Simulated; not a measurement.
Input (CCSD(T)/aug-cc-pV(D+d)Z): A basis named .json is the Basis Set Exchange file of that set.

Input:
```yaml
crystal:
  periodic: [false, false, false]
  atoms:
    - {symbol: Si, position_ang: [0.10725614, -0.16236848, 0.52794214]}
    - {symbol: F, position_ang: [-0.37054100, 1.41778715, 0.20037954]}
    - {symbol: F, position_ang: [1.30399675, -0.24843199, -0.65226300]}
    - {symbol: F, position_ang: [-1.10029864, -0.91678197, -0.36935988]}
basis:
  gaussian:
    orbitals: aug-cc-pV_D+d_Z.json
total_charge: -1
magnetization: {spin_polarized: false}
correlation: {method: ccsd_t, electrons: outside_noble_gas}
output: {forces: true}
```

End of the output:

```
mean field evaluation 1: about -15985.7025 eV, gradient 1.8e1 eV
mean field evaluation 2: about -15985.8114 eV, gradient 1.9e1 eV
mean field evaluation 4: about -15986.6224 eV, gradient 2.4e0 eV
mean field evaluation 8: about -15986.6434 eV, gradient 1.5e-1 eV
mean field evaluation 16: about -15986.3786 eV, gradient 6.6e0 eV
mean field -15986.64358904 eV, -587.4983157610 hartree, gradient 4.3e-6 eV, S^2 0.000000; 0 other end points of the search recorded, 0 dependent functions left out
8 core orbitals not correlated
reference -15986.64358904 eV, -587.4983157610 hartree; 13, 13 occupied and 80, 80 virtual orbitals, 975 factors
densities: 0.58 GiB planned
second order -19.70945949 eV of doubles, -0.00000000 eV of singles
coupled cluster: 0.42 GiB planned
cycle   1  -19.40915139 eV  change    3.0e-1 eV  update   1.2e-1
cycle   2  -19.87135512 eV  change   -4.6e-1 eV  update   3.6e-2
cycle   3  -19.98919202 eV  change   -1.2e-1 eV  update   1.9e-2
cycle   4  -19.97925359 eV  change    9.9e-3 eV  update   4.0e-3
cycle   5  -19.97386340 eV  change    5.4e-3 eV  update   2.0e-3
cycle   6  -19.97505927 eV  change   -1.2e-3 eV  update   6.6e-4
cycle   7  -19.97532054 eV  change   -2.6e-4 eV  update   2.5e-4
cycle   8  -19.97515280 eV  change    1.7e-4 eV  update   8.5e-5
cycle   9  -19.97514531 eV  change    7.5e-6 eV  update   3.2e-5
cycle  10  -19.97518299 eV  change   -3.8e-5 eV  update   1.1e-5
cycle  11  -19.97517366 eV  change    9.3e-6 eV  update   4.5e-6
perturbative correction -0.50718301 eV, -0.0186386319 hartree
the calculation of the forces begins
Total energy: -16007.12594571 eV, -588.2510284852 hartree
Atom 0 at     0.107256    -0.162368     0.527942 Å, force     0.170339    -0.257864     0.838449 eV/Å
Atom 1 at    -0.370541     1.417787     0.200380 Å, force    -0.164306     0.541286    -0.117601 eV/Å
Atom 2 at     1.303997    -0.248432    -0.652263 Å, force     0.407434    -0.027613    -0.408720 eV/Å
Atom 3 at    -1.100299    -0.916782    -0.369360 Å, force    -0.413468    -0.255809    -0.312128 eV/Å
Dipole moment:    -0.033805     0.051175    -0.166395 e Å
```
